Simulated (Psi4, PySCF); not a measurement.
The Psi4 input:
```
memory 2 GB

molecule {
0 2
C    -2.98430396   -0.66041146   -0.04973240
C    -1.58600614   -0.51915247    0.38081968
C    -0.85691671    0.60359329   -0.40073596
C     0.57074552    0.84124676    0.08712427
C     1.52002337   -0.31817981   -0.20726247
C     2.95401446    0.02034191    0.18271071
H    -3.22259204   -1.20158113   -0.94514443
H    -3.76064498   -0.08153014    0.41167488
H    -1.53785710   -0.27248627    1.44434508
H    -1.04629639   -1.45351122    0.20928618
H    -0.84553535    0.34537543   -1.46144559
H    -1.43041506    1.52616864   -0.28778204
H     0.55920612    1.03502542    1.16245642
H     0.95525016    1.73927111   -0.40434564
H     1.48038554   -0.55392746   -1.27334677
H     1.20274833   -1.20545720    0.34319572
H     3.61586505   -0.81709521   -0.02581457
H     3.01601134    0.25037650    1.24428674
H     3.30853527    0.88474228   -0.37490878
}

set {
  basis 6-31g*
  reference uhf
  freeze_core true
  mp2_type conv
  scf_type pk
  puream true
  d_convergence 1e-8
}

energy('mp2')
print_variables()
```

Problem. Give the equivalent PySCF input.

Solution. This is not unique; one that fits is 
```python
from pyscf import gto, scf, mp

mol = gto.Mole()
mol.atom = '''
    C    -2.984304   -0.660411   -0.049732
    C    -1.586006   -0.519152    0.380820
    C    -0.856917    0.603593   -0.400736
    C     0.570746    0.841247    0.087124
    C     1.520023   -0.318180   -0.207262
    C     2.954014    0.020342    0.182711
    H    -3.222592   -1.201581   -0.945144
    H    -3.760645   -0.081530    0.411675
    H    -1.537857   -0.272486    1.444345
    H    -1.046296   -1.453511    0.209286
    H    -0.845535    0.345375   -1.461446
    H    -1.430415    1.526169   -0.287782
    H     0.559206    1.035025    1.162456
    H     0.955250    1.739271   -0.404346
    H     1.480386   -0.553927   -1.273347
    H     1.202748   -1.205457    0.343196
    H     3.615865   -0.817095   -0.025815
    H     3.016011    0.250377    1.244287
    H     3.308535    0.884742   -0.374909
'''
mol.basis = '6-31g*'
mol.charge = 0
mol.spin = 1
mol.verbose = 4
mol.build()

mf = scf.UHF(mol)
mf.kernel()

pt = mp.MP2(mf, frozen=6)
pt.kernel()
print('E(MP2) = %.10f' % pt.e_tot)
```

Both were run: Psi4 gave -235.487360 Eh and PySCF -235.487360 Eh, 0.000 mEh apart.
